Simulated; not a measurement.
# Ligand exchange: C3H5Br + GeH2(CH3)(SH) → C3H6S + GeH2(CH3)Br

Species: C3H5Br (allyl bromide) `C=CCBr`, singlet; GeH2(CH3)(SH), singlet; C3H6S (allyl mercaptan) `C=CCS`, singlet; GeH2(CH3)Br, singlet. The partners trade Br for SH: C–Br and Ge–SH bonds give way to C–SH and Ge–Br.

Shapes, held fixed at every level: PBE0-D4/def2-TZVP. Flexible molecules stand in one conformer, not always the lowest. Programs: an electronic-structure code. The zero-point and thermal change to 298 K, harmonic and unscaled (PBE0-D4/def2-TZVP), is +0.9 kJ/mol.

```csv
level,kind,ΔH(298 K) (kJ/mol),less CCSD(T)/def2-TZVPP,core time (sum over the molecules)
BHLYP-D4/def2-TZVPP,global hybrid,-40.7,-5.9,26 s
r2SCAN0-D4/def2-TZVPP,global hybrid,-39.2,-4.4,40 s
wB97X-V/def2-TZVPP,range-separated hybrid,-39.8,-5.0,60 s
B2PLYP/def2-TZVPP,double hybrid,-36.7,-1.9,43 s
MP2/def2-SVP,perturbation theory,-44.2,-9.4,–
CCSD/def2-SVP,coupled cluster or CI,-44.0,-9.2,–
CCSD(T)/def2-TZVPP,coupled cluster or CI,-34.8,0.0,9.7 min
```

The highest level, CCSD(T)/def2-TZVPP, gives ΔH(298 K) = -34.8 kJ/mol; the levels span -44.2 to -34.8. The column of differences is taken from that level and isn't an error. No measured value is set beside it here. Relativity is left out for Br, Ge unless named. Correlated rows may include outer-core shells of Br, Ge, which these sets cover unevenly. Core time is wall time times threads, on shared x86 and Arm servers, and rough.

Timing: 28 timed runs behind this (inputs of 8 to 10 atoms) took 1.6 to 91 s of wall time each (median 4.1 s), on 2 to 4 threads of various AMD EPYC, Arm Neoverse and Intel Xeon processors (where recorded), plus one NVIDIA H100 GPU for one of the runs. Some hosts and some GPUs were shared, and the program was a development build.
